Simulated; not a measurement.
Reactions of BF$_{2}$HSe, SMILES `FB(F)[SeH]`.

Gas-phase electronic energies from the program, PBE0-D4/def2-TZVP geometries. CCSD(T)/CBS adds triple-zeta CCSD(T) − MP2 to the extrapolated MP2 energy (def2 sets, frozen cores). This one scheme is used for every species. Double bonds are as drawn, so ΔE can hold a change between cis and trans. def2 core potentials past Kr. For Br, Ge, I, Se, Ti outer-core shells are correlated without core-valence functions, which leaves a few kJ/mol of doubt a bond. Scalar relativity is left out up to krypton. One conformer a species, not always the lowest.

```tsv
reaction	CCSD/CBS(def2) (kJ/mol)	CCSD(T)/CBS(def2) (kJ/mol)
`FB(F)[SeH]` + H₂O → `OB(F)F` + H₂Se	-76	-73
`FB(F)[SeH]` + `C[O][GeH2][Cl]` → `C[O][GeH]([Cl])[SeH]` + `FBF`	-26	-27
`FB(F)[SeH]` + `CCCC(C)=O` → `C[Se]B(F)F` + `CCC(C)=O`	-2	-2
`FB(F)[SeH]` + `C#[C][Ti]([OH])([F])[F]` → `[OH][Ti]([F])([F])[SeH]` + `C#CB(F)F`	-57	-61
`FB(F)[SeH]` + `O[Si@@H](F)[C@@H]1CO1` → `FB(F)C1CO1` + `O[SiH](F)[SeH]`	-22	-20
`FB(F)[SeH]` + `CO[SiH](N)Br` → `COB(F)F` + `N[SiH]([SeH])Br`	-37	-36
`FB(F)[SeH]` + `C[SiH](N)S` → `NB(F)F` + `C[SiH](S)[SeH]`	-73	-72
`FB(F)[SeH]` + `S[SiH2]CCl` → `FB(F)Cl` + `S[SiH2]C[SeH]`	-45	-44
`FB(F)[SeH]` + `C/C(O)=C/Br` → `FB(F)Br` + `C/C(O)=C\[SeH]`	-4	-3
`FB(F)[SeH]` + `[Cl][Al]([Cl])[I]` → `FB(F)I` + `[Cl][Al]([Cl])[SeH]`	34	33
```

Largest T1 diagnostic: 0.023, for `C#[C][Ti]([OH])([F])[F]`.

Wall-clock times of runs on species here (3 to 16 atoms): PBE0-D4/def2-TZVP relaxation (31 runs), 0.8 s to 2 min each on 2 to 4 threads, plus one NVIDIA H100 GPU for 4 of the runs; PBE0-D4/def2-TZVP vibrational analysis (21 runs), 0.8 s to 3.1 min each on 2 to 4 threads. They ran on various AMD EPYC, Arm Neoverse and Intel Xeon processors (where recorded). Some hosts and some GPUs were shared, so the times are rough. The program was a development build.
